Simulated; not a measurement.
Isolated molecules relaxed with PBE0-D4/def2-TZVP; ΔE leaves out vibrations. CBS: MP2 limit from def2 TZ/QZ plus the TZ coupled-cluster correction, frozen cores. This one scheme is used for every species. DFT in def2-TZVPP. B3LYP here is the variant with VWN-RPA as its local correlation; programs differ in this. HSE06 is defined as in plane-wave codes. Each species was taken in one conformer, which may not be the lowest.

Consider the substitution at a C–N bond: `CNBF` + `BNC` → `BN(C)C` + `NBF`.

(1) Is it downhill or uphill in electronic energy at CCSD(T)/CBS, and by how much? (An estimate is asked.)

(2) What do these levels give: r2SCAN-D4, B3LYP-D4, HSE06-D4, ωB97X-V, revPBE, PBE0, HSE06, CAM-B3LYP, CCSD(T)/def2-SVP, CCSD/def2-TZVPP, CCSD(T)/def2-TZVPP, MP2/CBS(def2)? (Estimate.)

Largest T1 diagnostic among the species: 0.012.

Answers

(1) The program gave: Downhill: ΔE = -12.9 kJ/mol.

(2) The calculation gave: r2SCAN-D4 -11.6, B3LYP-D4 -10.0, HSE06-D4 -10.0, ωB97X-V -10.3, revPBE -5.6, PBE0 -8.3, HSE06 -8.3, CAM-B3LYP -8.2, CCSD(T)/def2-SVP -8.8, CCSD/def2-TZVPP -11.6, CCSD(T)/def2-TZVPP -13.0, MP2/CBS(def2) -15.3 kJ/mol.

Leaving LDA and LC-ωPBE aside and taking each functional with its dispersion term where it has one, the values, not all of them listed here, spread over 2.2 kJ/mol, from revPBE-D4 to BHLYP-D4. LDA lies −5.1 kJ/mol from PBE without D4. At CCSD(T), def2-SVP lies +4.1 kJ/mol from the extrapolated value and def2-TZVPP −0.2 kJ/mol. The D4 term adds −3.5 kJ/mol with B3LYP and −1.9 kJ/mol with PBE0; it sums over pairs of atoms, weighted by their polarisabilities, and B3LYP, whose exchange is more repulsive, gets the larger term.

Wall times of runs on species here (6 to 12 atoms): HSE06-D4/def2-TZVPP single point, 0.55 s on 2 threads; PBE0-D4/def2-TZVPP single point (4 runs), 0.45 to 6 s each on 2 to 4 threads; r2SCAN-D4/def2-TZVPP single point (4 runs), 0.8 to 10 s each on 2 to 4 threads; PBE0-D4/def2-TZVP vibrational analysis (4 runs), 11 s to 5 min each on 2 to 4 threads. They ran on AMD EPYC 7R13 or Arm Neoverse V2 (where recorded). Some hosts were shared, and the program was a development build.
